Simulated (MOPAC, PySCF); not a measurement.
C$_{6}$H$_{18}$InN$_{3}$, SMILES `C[N](C)[In]([N](C)C)[N](C)C`, neutral singlet in the gas phase. 

Z-matrix (Å, degrees):
```
In
N 1 2.0269
C 2 1.4392 1 123.31
H 3 1.1002 2 111.45 1 0.58
H 3 1.1102 4 107.01 2 -122.80
H 3 1.1104 4 107.26 5 -113.90
C 2 1.4393 3 113.40 4 -179.12
H 7 1.1002 2 111.44 3 -179.00
H 7 1.1101 8 107.01 2 -122.76
H 7 1.1104 8 107.28 9 -113.91
N 1 2.0270 2 120.02 3 -158.33
C 11 1.4392 1 123.32 2 21.89
H 12 1.1002 11 111.45 1 0.61
H 12 1.1102 13 107.01 11 -122.80
H 12 1.1104 13 107.27 14 -113.90
C 11 1.4393 12 113.40 13 -179.13
H 16 1.1002 11 111.44 12 -178.99
H 16 1.1101 17 107.01 11 -122.75
H 16 1.1104 17 107.28 18 -113.91
N 1 2.0270 2 120.00 3 21.84
C 20 1.4392 1 123.31 2 -158.23
H 21 1.1002 20 111.45 1 0.59
H 21 1.1102 22 107.01 20 -122.80
H 21 1.1103 22 107.26 23 -113.90
C 20 1.4393 21 113.40 22 -179.13
H 25 1.1002 20 111.44 21 -179.00
H 25 1.1101 26 107.01 20 -122.76
H 25 1.1104 26 107.27 27 -113.90
```
Charge 0, spin multiplicity 1.

All levels are single points at this geometry (CAM-B3LYP-D3(BJ)/def2-SVP); Pople sets use spherical d functions. Orbital energies aren't observables, and empty levels follow the basis.

| level | HOMO (eV) | LUMO (eV) | gap (eV) | dipole (D) | vertical IE, Delta-SCF (eV) |
|---|---|---|---|---|---|
| CAM-B3LYP-D3(BJ)/def2-TZVP in PySCF | -6.97 | 0.43 | 7.40 | 0.01 | 7.41 |
| PBE-D3(BJ)/def2-TZVP in PySCF | -4.38 | -1.56 | 2.82 | 0.01 | – |
| TPSSh-D3(BJ)/def2-TZVP in PySCF | -4.93 | -1.01 | 3.93 | 0.01 | – |
| B3LYP/6-311+G** (LANL2DZ on In) in PySCF | -5.45 | -0.85 | 4.60 | 0.01 | – |
| B3LYP/6-31G* (LANL2DZ on In) in PySCF | -5.13 | -0.30 | 4.83 | 0.01 | 6.82 |
| BP86/6-31G* (LANL2DZ on In) in PySCF | -4.18 | -1.15 | 3.03 | 0.01 | – |
| M06-2X/6-31G* (LANL2DZ on In) in PySCF | -6.69 | 0.50 | 7.20 | 0.01 | – |
| PBE/6-31G* (LANL2DZ on In) in PySCF | -4.07 | -1.07 | 3.00 | 0.01 | – |
| SVWN5/6-31G* (LANL2DZ on In) in PySCF | -4.14 | -1.19 | 2.95 | 0.01 | – |
| HF/6-31G* (LANL2DZ on In) in PySCF | -8.65 | 2.42 | 11.07 | 0.01 | 6.31 |
| AM1 in MOPAC | -8.46 | -1.25 | 7.21 | 0.01 | – |
| PM6 in MOPAC | -7.59 | 0.82 | 8.42 | 0.02 | – |
| PM7 in MOPAC | -7.26 | -0.13 | 7.13 | 0.02 | – |
